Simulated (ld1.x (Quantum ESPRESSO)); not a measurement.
# Pseudopotential generation for F: ultrasoft, PBE, scalar-relativistic.

ld1.x (Quantum ESPRESSO) 7.5 input, shortened:

```
&input
   title='F', zed=9., rel=1, dft='PBE', iswitch=3,
   config='[He] 2s2 2p5 3d-2'
 /
 &inputp
   pseudotype=3, tm=.true., lloc=-2, rcloc=0.70,
   nlcc=.true., rcore=0.35,
   which_augfun='PSQ', rmatch_augfun=0.45
 /
6
2S  1  0   2.00   0.00  0.55  0.65  0.0
2S  1  0   0.00  -1.60  0.55  0.65  0.0
2P  2  1   5.00   0.00  0.70  0.95  0.0
2P  2  1   0.00  -0.15  0.70  0.95  0.0
3D  3  2  -2.00   0.25  0.75  0.85  0.0
3D  3  2  -2.00   1.70  0.75  0.85  0.0
 &test
   configts(1)='2s2 2p5'
 /
```

All-electron outer shells of the reference configuration (PBE, scalar-relativistic, ld1.x):

```csv
shell,level (eV),outermost node (bohr),outermost maximum (bohr)
1s,-663.37,–,0.11
2s,-29.90,0.24,0.76
2p,-11.11,–,0.71
```

Results:

| Item | Value |
| --- | --- |
| Largest excitation error | +96 meV (all-electron minus pseudo) for 2s2 2p1, out of 7 test configurations |
| Density cutoff estimated by the generator | 1826 Ry |

The ghost test of this file was not conclusive.

Generation and tests took about 0.84 s on one core of a shared server CPU.
